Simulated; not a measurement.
`F/C=C/Br`, relaxed with RKS PBE-D4/def2-SVP from a rough embedded geometry. The force threshold is 0.03 eV/Å; the program also tests the step.

Total charge 0; spin multiplicity 1.

Start:

```xyz
6

F     0.190   -0.566   -1.706
C     0.438   -0.319   -0.455
C    -0.485    0.226    0.320
Br   -0.146    0.764    2.081
H     1.459   -0.605   -0.170
H    -1.456    0.500   -0.070
```

```tsv
step	energy (eV)	largest force (eV/Å)	largest move (Å)
1	-74840.8448	1.911	0.000
2	-74840.9159	0.545	0.075
3	-74840.9172	0.395	0.050
4	-74840.9261	0.085	0.032
5	-74840.9265	0.048	0.013
6	-74840.9267	0.011	0.003
```

End:

```xyz
6

F     0.189   -0.628   -1.742
C     0.447   -0.312   -0.465
C    -0.482    0.274    0.307
Br   -0.133    0.723    2.103
H     1.466   -0.577   -0.139
H    -1.487    0.520   -0.063
```

Hardware: 2 threads of an Arm Neoverse V1 on a shared host. Wall time 9 s, peak host memory 0.12 GiB.
